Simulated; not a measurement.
Reaction (redistribution): `C=[CH][Ge]([F])([F])[F]` + `IB1C[SiH2]1` → `[F][Ge]([F])([F])[I]` + `C=CB1C[SiH2]1`

Calculated with an electronic-structure code (gas phase, PBE0-D4/def2-TZVP geometries, no zero-point term in ΔE). CBS: MP2 limit from def2 TZ/QZ plus the TZ coupled-cluster correction, frozen cores. Functionals use def2-TZVPP. Elements past krypton have def2 core potentials. For Ge, I outer-core shells are correlated without core-valence functions, which leaves a few kJ/mol of doubt a bond. Scalar relativity is left out up to krypton. One conformer a species, not always the lowest.

`C=[CH][Ge]([F])([F])[F]`:

Z-matrix (Å, degrees):
```
Ge
C 1 1.904
F 1 1.712 2 114.2
F 1 1.714 2 111.0 3 119.9
F 1 1.712 2 114.2 3 -120.2
C 2 1.327 1 120.3 3 -119.8
H 2 1.085 1 118.2 3 60.2
H 6 1.085 2 122.2 1 0.0
H 6 1.086 2 121.1 1 -180.0
```

`IB1C[SiH2]1`:

Z-matrix (Å, degrees):
```
C
B 1 1.507
Si 1 1.969 2 65.5
H 1 1.095 2 117.6 3 80.8
H 1 1.087 2 124.4 3 -129.8
I 2 2.093 1 134.0 3 146.0
H 3 1.483 1 123.4 2 -103.8
H 3 1.479 1 107.3 2 123.1
```

`[F][Ge]([F])([F])[I]`:

Z-matrix (Å, degrees):
```
Ge
F 1 1.705
F 1 1.705 2 106.5
I 1 2.443 2 112.3 3 -123.3
F 1 1.705 2 106.5 3 113.3
```

`C=CB1C[SiH2]1`:

```xyz
12

C    -1.644    1.135    1.214
C    -1.465    0.195    0.280
B    -0.118    0.001   -0.416
C     0.586   -1.095   -1.178
Si    1.782    0.023   -0.078
H    -0.825    1.787    1.503
H    -2.596    1.290    1.715
H    -2.317   -0.429    0.012
H     1.131   -0.851   -2.094
H     0.268   -2.135   -1.174
H     2.835    0.522   -0.991
H     2.364   -0.443    1.208
```

Task: Is it downhill or uphill in electronic energy at CCSD(T)/CBS, and by how much? (Best estimate.)

Result: Computed: Downhill: ΔE = -9.6 kJ/mol.

Task: What do these levels give: ωB97M-V, PBE0, HF/def2-TZVPP, HF/def2-QZVPP, HF/CBS(def2), MP2/CBS(def2)? (Estimate.)

Result: the program gave: ωB97M-V -19.7, PBE0 -20.8, HF/def2-TZVPP -20.8, HF/def2-QZVPP -22.6, HF/CBS(def2) -22.8, MP2/CBS(def2) -9.5 kJ/mol.

Largest T1 diagnostic among the species: 0.013.

In def2-TZVPP, CCSD(T) changes the Hartree–Fock value by +12.6 kJ/mol (the triples alone add +0.8 kJ/mol) and MP2 changes it by +12.6 kJ/mol.

Wall times of runs on species here (5 to 12 atoms): PBE0-D4/def2-TZVPP single point (4 runs), 2.1 to 6 s each; B97M-V/def2-TZVPP single point (3 runs), 4.9 to 15 s each; wB97M-V/def2-TZVPP single point (4 runs), 7 to 20 s each; PBE0-D4/def2-TZVP relaxation (4 runs), 15 to 48 s each; PBE0-D4/def2-TZVP vibrational analysis (3 runs), 64 s to 2.9 min each; CCSD(T)/def2-TZVPP single point (4 runs), 2 to 3 min each. They ran on 2 to 4 threads of various Arm Neoverse and Intel Xeon processors. The hosts were shared, so the times are rough. The program was a development build.
